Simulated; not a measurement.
Gas-phase electronic energies from the program, PBE0-D4/def2-TZVP geometries. CBS: MP2 limit from def2 TZ/QZ plus the TZ coupled-cluster correction, frozen cores. This one scheme is used for every species. DFT in def2-TZVPP. For Ge outer-core shells are correlated without core-valence functions, which leaves a few kJ/mol of doubt a bond. Scalar relativity is left out up to krypton. One conformer a species, not always the lowest.

Reaction (ligand exchange at a Ge–Cl bond): `C[SiH2][GeH2][Cl]` + H₂S → `C[SiH2][GeH2][SH]` + HCl

```json
{"species": "`C[SiH2][GeH2][Cl]`", "B2PLYP energy (Eh)": "-2868.43975"}
{"species": "H₂S", "B2PLYP energy (Eh)": "-399.27468"}
{"species": "`C[SiH2][GeH2][SH]`", "B2PLYP energy (Eh)": "-2807.01577"}
{"species": "HCl", "B2PLYP energy (Eh)": "-460.68739"}
```

Question: Work out ΔE.

Answer: ΔE = (-2807.01577) + (-460.68739) − (-2868.43975) − (-399.27468) = 0.01127 Eh = +29.6 kJ/mol. CCSD(T)/CBS gives +25.4 kJ/mol.

Largest T1 diagnostic among the species: 0.011.

In def2-TZVPP, CCSD(T) changes the Hartree–Fock value by −15.2 kJ/mol (the triples alone add −2.1 kJ/mol) and MP2 changes it by −16.1 kJ/mol.

Wall-clock times of runs on species here (2 to 12 atoms): PBE0-D4/def2-TZVPP single point (4 runs), 0.2 to 5.5 s each; CCSD(T)/def2-TZVPP single point (4 runs), 0.25 s to 5.3 min each. They ran on 2 to 4 threads of Arm Neoverse V1 or Arm Neoverse V2 (where recorded). Some hosts were shared, so the times are rough. The program was a development build.
